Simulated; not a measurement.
Sm4+, configuration [Kr] 4d10 4f4 5s1 5p6 5d1 (not the ground configuration).

Calculated with a radial shooting solver on a logarithmic mesh with Libxc functionals: scalar-relativistic Kohn-Sham, exchange-only PBE, spin-polarised, spherical densities, point nucleus; open shells are filled with parallel spins first (spin-orbit coupling, left out, can overturn this in heavy ions).

Energy parts (hartree):
| part | energy |
|---|---|
| total | -10419.2120 |
| kinetic | 11141.9721 |
| electron-nucleus | -25255.9255 |
| Hartree | 3924.8504 |
| exchange | -230.1090 |

Orbitals (lengths in bohr, moments of r in powers of bohr; <r^-3> diverges for s and p1/2):
orbital	occ.	eigenvalue (hartree)	<r^4>	<r>	<r^-3>
1s up	1	-1717.514	1.317e-06	0.02274	-
1s down	1	-1717.510	1.317e-06	0.02274	-
2s up	1	-282.3557	0.0002121	0.09701	-
2s down	1	-282.3501	0.0002120	0.09701	-
2p up	3	-252.0730	0.0001573	0.08548	10160
2p down	3	-252.0681	0.0001573	0.08548	10160
3s up	1	-63.52218	0.008339	0.2550	-
3s down	1	-63.45938	0.008315	0.2549	-
3p up	3	-54.05863	0.008728	0.2534	2100
3p down	3	-53.99589	0.008698	0.2532	2103
3d up	5	-41.24214	0.007051	0.2311	284.9
3d down	5	-41.19237	0.007015	0.2309	285.5
4s up	1	-14.30265	0.2048	0.5772	-
4s down	1	-14.14613	0.2044	0.5770	-
4p up	3	-11.17928	0.2665	0.6101	468.5
4p down	3	-11.02269	0.2659	0.6098	468.2
4d up	5	-6.79504	0.4165	0.6628	53.34
4d down	5	-6.63616	0.4156	0.6623	53.34
5s up	1	-3.30771	5.598	1.329	-
5s down	0	-3.16200	5.868	1.342	-
5p up	3	-2.47399	9.394	1.501	78.54
5p down	3	-2.34600	10.09	1.524	75.01
4f up	4	-2.04987	1.658	0.8342	7.501
4f down	0	-1.88838	1.787	0.8412	7.475
5d up	1	-1.41014	29.39	1.959	6.171
5d down	0	-1.32112	33.42	2.022	5.575

The highest occupied level is 5d up at -38.372 eV. The configuration is held as typed, so some empty levels lie below it. Summed over all electrons, <r^2> = 34.90 bohr^2, which gives a Langevin (diamagnetic) susceptibility term of -27.6 x 10^-6 cm^3/mol. Spin moment in Bohr magnetons: 6. The density falls to 0.001 e/bohr^3 at r = 3.36 bohr.

Time and hardware: the calculation behind this took 0.34 s (wall time) on one thread (processor not recorded).
